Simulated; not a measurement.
The numbers below are computed, except where a source is named.
Problem. These are the eigenvalues of the occupied orbitals of an atom or ion with whole-number occupations (hartree). Code: a radial shooting solver on a logarithmic mesh with Libxc functionals. Model: scalar-relativistic Kohn-Sham, PBE, spin-polarised, spherical densities, point nucleus.

1s up: -4268.718
1s down: -4268.715
2s up: -799.5345
2s down: -799.5326
2p up: -664.0389
2p down: -664.0370
3s up: -203.1642
3s down: -203.1546
3p up: -165.5726
3p down: -165.5627
3d up: -133.0844
3d down: -133.0764
4s up: -53.05888
4s down: -53.05083
4p up: -40.78530
4p down: -40.77784
4d up: -28.47284
4d down: -28.46461
4f up: -15.42478
4f down: -15.41365
5s up: -13.12349
5s down: -13.09100
5p up: -9.33261
5p down: -9.28973
5d up: -5.34436
5d down: -5.28572
6s up: -3.35762
6p up: -2.36149
6p down: -2.29025
5f up: -1.73312
7p up: -0.96204

Which element is it, and in what charge state? The configuration may be excited. Open shells, if any, are filled with parallel spins first.

Solution. Z = 92, uranium, charge +4: U4+ in [Xe] 4f14 5d10 5f2 6s1 6p6 7p1. The list shows which subshells hold electrons but not how many an open one holds; the 1s level, -4268.7 hartree, gives Z - s = 92.4 by -(Z - s)^2/2, which with screening and relativity narrows Z to a few neighbours, and the depths of the outer levels then fix element, charge and occupations together.

Cost: the run behind this took 0.35 s on one thread (processor not recorded).
